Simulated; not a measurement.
Reactions of CH6ClGeNO (`C[NH][GeH]([OH])[Cl]`).

Isolated molecules relaxed with PBE0-D4/def2-TZVP; ΔE leaves out vibrations. CCSD(T)/CBS adds triple-zeta CCSD(T) − MP2 to the extrapolated MP2 energy (def2 sets, frozen cores). This one scheme is used for every species. DFT in def2-TZVPP. def2 core potentials past Kr. For Ge, Sn, W outer-core shells are correlated without core-valence functions, which leaves a few kJ/mol of doubt a bond. Scalar relativity is left out up to krypton. Each species was taken in one conformer, which may not be the lowest.

```tsv
reaction	CCSD(T)/CBS(def2) (kcal/mol)
`C[NH][GeH]([OH])[Cl]` + `C=C(O)OC` → `C[NH][GeH]([Cl])[O]C` + `C=C(O)O`	4.3
`C[NH][GeH]([OH])[Cl]` + `CC(C)CCl` → `[OH][GeH]([Cl])[CH2]Cl` + `CNC(C)C`	15.8
`C[NH][GeH]([OH])[Cl]` + `C[O][SnH]([F])[Cl]` → `[OH][GeH]([Cl])[Cl]` + `C[NH][SnH]([F])[O]C`	?
`C[NH][GeH]([OH])[Cl]` + `BBCC` → `C[NH][GeH2][Cl]` + `CCBBO`	?
`C[NH][GeH]([OH])[Cl]` + `F[SiH](F)Cl` → `C[NH][GeH]([Cl])[Cl]` + `O[SiH](F)F`	-13.6
`C[NH][GeH]([OH])[Cl]` + CH₄ → `[CH3][GeH]([OH])[Cl]` + CH₃NH₂	6.7
`C[NH][GeH]([OH])[Cl]` + `[OH][W]([OH])([F])([Cl])([Cl])[Cl]` → `C[NH][GeH]([F])[Cl]` + `[OH][W]([OH])([OH])([Cl])([Cl])[Cl]`	-5.1
```

Q: Fill in the missing values. (Estimate.)

A: the program gave: `C[NH][GeH]([OH])[Cl]` + `C[O][SnH]([F])[Cl]` → `[OH][GeH]([Cl])[Cl]` + `C[NH][SnH]([F])[O]C`: +8.8 kcal/mol; `C[NH][GeH]([OH])[Cl]` + `BBCC` → `C[NH][GeH2][Cl]` + `CCBBO`: -20.0 kcal/mol.

Largest T1 diagnostic: 0.022, for `[OH][W]([OH])([OH])([Cl])([Cl])[Cl]`.

Wall times of runs on species here (5 to 16 atoms): PBE0-D4/def2-TZVPP single point (22 runs), 0.25 to 9.5 s each on 2 to 4 threads, plus one NVIDIA H100 GPU for 4 of the runs; PBE0-D4/def2-TZVP vibrational analysis (15 runs), 1.7 s to 6 min each on 2 to 4 threads, plus one NVIDIA H100 GPU for 2 of the runs. They ran on various AMD EPYC, Arm Neoverse and Intel Xeon processors (where recorded). Some hosts and some GPUs were shared with other jobs. The program was a development build.
